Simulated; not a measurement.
C₃H₈SSi (`CC(C)[Si]S`). Total charge 0; spin multiplicity 1.

```xyz
13

C     0.782    0.242    0.999
C    -0.124   -0.157   -0.170
C    -1.443   -0.735    0.332
Si   -0.436    1.441   -1.185
S     1.284    1.451   -2.451
H     1.772    0.559    0.665
H     0.350    1.064    1.581
H     0.911   -0.599    1.688
H     0.391   -0.904   -0.783
H    -2.091   -1.054   -0.488
H    -2.000    0.001    0.921
H    -1.271   -1.604    0.976
H     1.874    0.295   -2.085
```

Task: Give the diagnostics of a CCSD(T)/def2-TZVPP run (frozen core, the Gaussian-basis code of the program). (Estimate.)

Result: the program gave: T1 = 0.0129, largest single amplitude 0.032, largest double 0.075, (T) share of the correlation energy 4.2 %, 10 CCSD cycles. The RHF solution is unstable towards an unrestricted one. T1 lies under the customary mark of 0.02 for closed shells.
